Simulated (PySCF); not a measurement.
## Calculated NMR data

PySCF 2.14.0 with density-fitted response routines calculation with GFN2-xTB structure and NMR shieldings at PBE0/pcSseg-1/GIAO; equivalent nuclei averaged, relativity neglected, a single conformation, gas phase.

References, each an isolated molecule treated in the same way: $^{1}$H (σref 31.72) and $^{13}$C (σref 186.93) vs TMS. Splittings of carbon signals by F and P are missing where no couplings were computed. Where no couplings were computed, multiplicities follow the n + 1 count of equivalent neighbours, and m marks all less simple cases (inequivalent or close neighbours, rings, F or P nearby). Shifts are as computed. Against solution values, carbons near 30 ppm lie about +3 ppm off and those near 130 ppm about +5 ppm. Of 1211 compounds with measured shifts, 218 miss one by over three times the rms of a fit or turn the order of signals round; such compounds aren't used in these exercises. OH and NH positions are gas-phase values without hydrogen bonding to other molecules.

**1.** `C[SiH2]CC(=O)O[SiH2][SiH3]`, C$_{3}$H$_{12}$O$_{2}$Si$_{3}$. $^{1}$H NMR (600 MHz, computed): δ 5.05 (q, 2H), 4.39 (m, 2H), 3.82 (t, 3H), 2.03 (t, 2H), 0.24 (t, 3H). $^{13}$C{$^{1}$H} NMR (computed): δ 182.3, 25.6, -7.1.

**2.** SMILES C(/CC=C)(=C/C(F)(F)F)CO, C$_{7}$H$_{9}$F$_{3}$O. $^{1}$H NMR (600 MHz, computed): δ 6.08 (m, 1H), 6.00 (m, 1H), 5.78 (m, 1H), 5.51 (m, 1H), 4.55 (s, 2H), 3.15 (d, 2H), 0.42 (br s, 1H). $^{13}$C{$^{1}$H} NMR (computed): δ 168.0, 140.8, 133.8, 127.2, 119.4, 70.1, 40.9.

Run times: of two timed runs behind this (PBE0/pcSseg-1 NMR shielding; inputs of 20 atoms), the shorter took 49 s of wall time and the longer 67 s, on one thread of Arm Neoverse V1 or Arm Neoverse V2. The hosts were shared with other jobs, which can slow a run.
